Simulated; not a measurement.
Values are calculated unless marked as measured or tabulated.
Numerical settings for the hassium ion Hs+, [Rn] 5f14 6d5 7s2. Level of theory: Dirac Kohn-Sham, LDA (Slater exchange, Perdew-Wang correlation), spin-unpolarised, spherical densities, finite nucleus; open shells are shared between the two j in proportion to 2j + 1; Fermi nuclear charge, rms radius 5.97 fm (estimated from 0.836 A^(1/3) + 0.57 fm) (a radial shooting solver on a logarithmic mesh with Libxc functionals). The defaults (mesh step 0.008 in ln r, mesh end at 40 bohr or more with all orbitals vanishing there, Anderson mixing 0.5 over 9 steps, residual threshold near 1e-9 with the energy settled to 1e-9 hartree or 1e-11 of itself, here a cap of 70 iterations) give E = -42840.339 hartree and 6d5/2 at -13.584 eV in 14 iterations. Run on one thread of a shared host, so times are rough (Arm Neoverse N1): 0.26 s of CPU time, 0.26 s wall, 14 iterations on 2398 mesh points. Changes against that run (0 stands for a change within the tolerance of the run):

| setting | iterations | converged | E (mhartree) | e(6d5/2) (meV) | CPU (s) |
|---|---|---|---|---|---|
| mesh step in ln r 0.012 | 14 | yes | 0 | 0 | 0.18 |
| mesh step in ln r 0.03 | 14 | yes | +0.0498 | 0 | 0.09 |
| mesh step in ln r 0.08 | 2 | no | diverged | - | 0.03 |
| mesh end (bohr) 8 | 14 | yes | +0.306 | +15.5 | 0.24 |
| mesh end (bohr) 400 | 14 | yes | 0 | 0 | 0.26 |
| residual threshold 1e-13 | 27 | yes | 0 | 0 | 0.37 |
| residual threshold 0.01 | 9 | yes | 0 | -1.02 | 0.2 |
| mixing 1 | 13 | yes | 0 | 0 | 0.25 |
| linear mixing, mixing 0.2 | 70 | no | 0 | 0 | 0.86 |
| linear mixing, mixing 1 | 70 | no | +8.34e+05 | +1.27e+04 | 3.7 |
| mixing history 2 | 20 | yes | 0 | 0 | 0.32 |
| iteration cap 3 | 3 | no | +77.2 | -138 | 0.08 |

No run marked as converged misses the energy by more than 1 mhartree. A mesh that ends early acts as a hard wall.
